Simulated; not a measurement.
Reactions of CH3Cl3Ge, SMILES `[CH3][Ge]([Cl])([Cl])[Cl]`.

Gas-phase electronic energies from the program, PBE0-D4/def2-TZVP geometries. CCSD(T)/CBS is the MP2 limit (def2-TZVPP, def2-QZVPP) plus CCSD(T) − MP2 in def2-TZVPP, frozen cores. This one scheme is used for every species. Elements past krypton have def2 core potentials. For Br, Ge, I, Sn, Ti outer-core shells are correlated without core-valence functions, which leaves a few kJ/mol of doubt a bond. Scalar relativity is left out up to krypton. Each species was taken in one conformer, which may not be the lowest.

Q: Order these by ΔE at CCSD(T)/CBS, lowest first. (Best estimate.)
A. `[CH3][Ge]([Cl])([Cl])[Cl]` + `C#C[O][Zn][CH3]` → `C#[C][Ge]([Cl])([Cl])[Cl]` + `C[O][Zn][CH3]`
B. `[CH3][Ge]([Cl])([Cl])[Cl]` + `[NH2][SnH]([OH])[Cl]` → `[Cl][Ge]([Cl])([Cl])[Cl]` + `[CH3][SnH]([NH2])[OH]`
C. `[CH3][Ge]([Cl])([Cl])[Cl]` + H₂ → `[Cl][GeH]([Cl])[Cl]` + CH₄
D. `[CH3][Ge]([Cl])([Cl])[Cl]` + `OB(O)O[SiH3]` → `COB(O)O[SiH3]` + `[Cl][GeH]([Cl])[Cl]`
E. `[CH3][Ge]([Cl])([Cl])[Cl]` + `C[SiH2]Br` → `[CH3][GeH]([Cl])[Cl]` + `ClC[SiH2]Br`
F. `[CH3][Ge]([Cl])([Cl])[Cl]` + `N[SiH2]C[SiH2]Cl` → `[CH3][Ge]([NH2])([Cl])[Cl]` + `Cl[SiH2]C[SiH2]Cl`
G. `[CH3][Ge]([Cl])([Cl])[Cl]` + `[Cl][Ti]([Cl])([Cl])[I]` → `[Cl][Ge]([Cl])([Cl])[I]` + `[CH3][Ti]([Cl])([Cl])[Cl]`

A: C (-0.13 eV), F (+0.09 eV), A (+0.47 eV), B (+0.65 eV), G (+1.01 eV), D (+1.28 eV), E (+1.62 eV).

Largest T1 diagnostic: 0.024, for `[Cl][Ti]([Cl])([Cl])[I]`.

Wall times of runs on species here (2 to 11 atoms): CCSD(T)/def2-QZVPP single point (2 runs), 0.15 to 4.8 s each on 2 threads; PBE0-D4/def2-TZVP vibrational analysis (17 runs), 0.15 s to 2.7 min each on 2 to 4 threads, plus one NVIDIA H100 GPU for 4 of the runs. They ran on various AMD EPYC, Arm Neoverse and Intel Xeon processors (where recorded). Some hosts and some GPUs were shared, so the times are rough. The program was a development build.
